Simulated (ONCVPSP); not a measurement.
## Plane-wave convergence, ONCV potential for Th (Z = 90)

ONCVPSP 4.0.1 input, shortened (lines: element, Z, core and valence counts, functional; n l f; lmax; l rc ep ncon nbas qcut; lloc lpopt rc5 dvloc0; l nproj debl; icmod fcfact rcfact), PBE, scalar-relativistic:

```
  Th 90.00   13    4        4      upf
    1    0    2.00
    2    0    2.00
    2    1    6.00
    3    0    2.00
    3    1    6.00
    3    2   10.00
    4    0    2.00
    4    1    6.00
    4    2   10.00
    4    3   14.00
    5    0    2.00
    5    1    6.00
    5    2   10.00
    6    0    2.00
    6    1    6.00
    6    2    2.00
    7    0    1.00
    3
    0    2.70    0.00    4    7    4.60
    1    2.70    0.00    5   10    6.20
    2    4.00    0.00    4    8    3.40
    3    3.15    0.22    4    7    3.70
    1    5    2.70    0.00
    0    2    2.70
    1    0    0.90
    2    2    2.20
    3    1    0.70
    1    0.40    0.00
```

In the f channel the program set the typed energies aside and used -0.360 Ha.

For each optimised wave give the share of its norm inside rc, the residual kinetic energy above qcut (Ha) and the cutoffs (Ha) for errors of 10, 1, 0.1 and 0.01 mHa per electron.

```tsv
wave	norm inside rc	residual KE	10 mHa	1 mHa	0.1 mHa	0.01 mHa
6s	0.980	2.1e-06	4.7	7.0	8.5	9.7
7s	0.160	1.3e-05	4.5	7.3	9.1	12.0
6p	0.902	1.1e-07	8.5	11.8	14.2	16.0
6d	0.846	3.9e-06	3.1	4.0	4.9	5.7
d projector 2	0.174	4.9e-04	4.3	5.5	10.1	18.3
f projector 1	0.959	4.1e-02	13.9	20.1	26.4	40.8
```

The occupied waves need 12 Ha and 14 Ha for 1 and 0.1 mHa.

Time and hardware: the ONCVPSP run behind this took 6.2 s (wall time) on one thread (processor not recorded).
